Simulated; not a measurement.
# Nudged elastic band run: BH5OSn

The input (input.yaml):

```yaml
crystal:
  periodic: [false, false, false]
  atoms:
    - { symbol: B, position_ang: [-1.127774, 0.63404, -1.144203] }
    - { symbol: Sn, position_ang: [0.556375, 0.158777, 0.308116] }
    - { symbol: O, position_ang: [0.188845, -1.645973, 1.032837] }
    - { symbol: H, position_ang: [-1.143917, 1.676658, -1.734389] }
    - { symbol: H, position_ang: [-2.009202, -0.151525, -1.334868] }
    - { symbol: H, position_ang: [0.635996, 1.234803, 1.64427] }
    - { symbol: H, position_ang: [2.105373, 0.101904, -0.43165] }
    - { symbol: H, position_ang: [0.794304, -2.008683, 1.659878] }
basis:
  gaussian: { orbitals: def2-SVP }
hamiltonian:
  xc: hf
neb:
  order_check: false
  images: 2
  f_tol: 0.05
  max_iterations: 60
  climbing: true
  final_atoms:
    - { symbol: B, position_ang: [-1.12686262, 0.63190608, -1.144408] }
    - { symbol: Sn, position_ang: [0.56702563, 0.15247805, 0.29546102] }
    - { symbol: O, position_ang: [0.16230676, -1.6237011, 1.068399] }
    - { symbol: H, position_ang: [-2.10330324, -0.05743904, -1.1892647] }
    - { symbol: H, position_ang: [-1.05860623, 1.58608415, -1.8655093] }
    - { symbol: H, position_ang: [0.67773823, 1.26828363, 1.59657148] }
    - { symbol: H, position_ang: [2.11007041, 0.03663852, -0.44818435] }
    - { symbol: H, position_ang: [0.77163107, -1.99424928, 1.68692585] }
  initial_path:
    images:
      - { positions_ang: [[-1.127774, 0.63404, -1.144203], [0.556375, 0.158777, 0.308116], [0.188845, -1.645973, 1.032837], [-1.143917, 1.676658, -1.734389], [-2.009202, -0.151525, -1.334868], [0.635996, 1.234803, 1.64427], [2.105373, 0.101904, -0.43165], [0.794304, -2.008683, 1.659878]] }
      - { positions_ang: [[-1.12192279, 0.59896087, -1.1266534], [0.52832712, 0.24383386, 0.30729753], [0.21870347, -1.6319679, 0.84538476], [-1.23140709, 0.45394189, -1.91220281], [-1.9062489, 0.9276408, -1.08773535], [0.56235212, 1.13027531, 1.75354654], [2.12791845, 0.28746969, -0.25548635], [0.82227761, -2.01015352, 1.47584008]] }
      - { positions_ang: [[-1.121619, 0.59824957, -1.12672173], [0.53187734, 0.24173421, 0.30307921], [0.20985739, -1.62454394, 0.85723876], [-1.5512025, -0.12409046, -1.73049471], [-1.58938364, 1.50684385, -1.26461579], [0.57626619, 1.14143552, 1.73764703], [2.12948425, 0.26571453, -0.2609978], [0.81471997, -2.00534228, 1.48485603]] }
      - { positions_ang: [[-1.12686262, 0.63190608, -1.144408], [0.56702563, 0.15247805, 0.29546102], [0.16230676, -1.6237011, 1.068399], [-2.10330324, -0.05743904, -1.1892647], [-1.05860623, 1.58608415, -1.8655093], [0.67773823, 1.26828363, 1.59657148], [2.11007041, 0.03663852, -0.44818435], [0.77163107, -1.99424928, 1.68692585]] }
```

Command:

```bash
$ dft run input.yaml --threads 1 --pin off --max-ram 2048MiB --backend cpu --events-out ev --progress --plain --runs-dir out
```

Output, in part (warnings, iteration lines, the closing report on the highest movable image, with atoms numbered from 0):

```
NEB end point (image 0): max|allowed force component| = 1.114e-2 eV/Å (the criterion of neb.relax_end_points is 1.000e-2)
NEB end point (image 3): max|allowed force component| = 1.146e-2 eV/Å (the criterion of neb.relax_end_points is 1.000e-2)
NEB iter   1: max|band force component| = 2.878e1 eV/Å  barrier→ = 7.7018 eV  barrier← = 7.7012 eV  Δτ_max = 0.1937 Å  (142 SCF iters)
NEB iter   2: max|band force component| = 6.728e0 eV/Å  barrier→ = 1.8116 eV  barrier← = 1.8110 eV  Δτ_max = 0.1909 Å  (68 SCF iters)
NEB iter   3: max|band force component| = 3.765e0 eV/Å  barrier→ = 0.8022 eV  barrier← = 0.8017 eV  Δτ_max = 0.1876 Å  (66 SCF iters)
NEB iter   4: max|band force component| = 1.350e0 eV/Å  barrier→ = 0.1559 eV  barrier← = 0.1554 eV  Δτ_max = 0.1788 Å  (67 SCF iters)
NEB iter   5: max|band force component| = 6.786e-1 eV/Å  barrier→ = 0.0488 eV  barrier← = 0.0483 eV  Δτ_max = 0.0597 Å  (67 SCF iters)
NEB iter   6: max|band force component| = 1.458e-1 eV/Å  barrier→ = 0.0205 eV  barrier← = 0.0200 eV  CI = image 1  Δτ_max = 0.0283 Å  (70 SCF iters)
NEB iter   7: max|band force component| = 1.042e-1 eV/Å  barrier→ = 0.0194 eV  barrier← = 0.0188 eV  CI = image 1  Δτ_max = 0.1984 Å  (68 SCF iters)
NEB iter   8: max|band force component| = 1.432e-1 eV/Å  barrier→ = 0.0235 eV  barrier← = 0.0229 eV  CI = image 1  Δτ_max = 0.0287 Å  (65 SCF iters)
NEB iter   9: max|band force component| = 6.572e-2 eV/Å  barrier→ = 0.0218 eV  barrier← = 0.0213 eV  CI = image 1  Δτ_max = 0.0146 Å  (68 SCF iters)
NEB iter  10: max|band force component| = 2.166e-2 eV/Å  barrier→ = 0.0216 eV  barrier← = 0.0211 eV  CI = image 1  Δτ_max = 0.0000 Å  (135 SCF iters)
Total energy: -8589.92668264 eV, -315.6739831257 hartree
Atom 0 at    -1.125154     0.615902    -1.139482 Å, force     0.006632    -0.001158     0.021556 eV/Å
Atom 1 at     0.559377     0.210936     0.348407 Å, force     0.004662     0.007822    -0.009483 eV/Å
Atom 2 at     0.218367    -1.657955     0.911302 Å, force    -0.001474     0.003649     0.001308 eV/Å
Atom 3 at    -0.936626     0.568716    -2.319694 Å, force     0.004544     0.002080    -0.021395 eV/Å
Atom 4 at    -2.226148     0.869519    -0.746188 Å, force    -0.011485    -0.004129     0.002307 eV/Å
Atom 5 at     0.523307     1.196931     1.754008 Å, force     0.000440    -0.003581     0.003303 eV/Å
Atom 6 at     2.148326     0.265300    -0.300818 Å, force    -0.000905    -0.001929    -0.000902 eV/Å
Atom 7 at     0.838551    -2.069347     1.492455 Å, force    -0.002414    -0.002753     0.003306 eV/Å
Dipole moment:     0.127784     0.303598    -0.061307 e Å
```

The run converged. Another band between the same ends (5 images) ends at a top of the same energy, where a vibrational analysis finds 1 clearly imaginary mode. So few images can step over the top or miss a turn of the path.

Final band (atoms are numbered from 1 in the order of the input):

```tsv
image	path coordinate (Å)	energy (kJ/mol)	dihedral H5–B1–Sn2–O3 (°)
0	0.00	0.0	0
1	1.76	2.1	79
2	3.02	1.1	135
3	4.27	0.1	-172
```

The run took 39 s on 1 thread of Arm Neoverse V1, with other jobs on the host, peak memory 0.15 GiB.
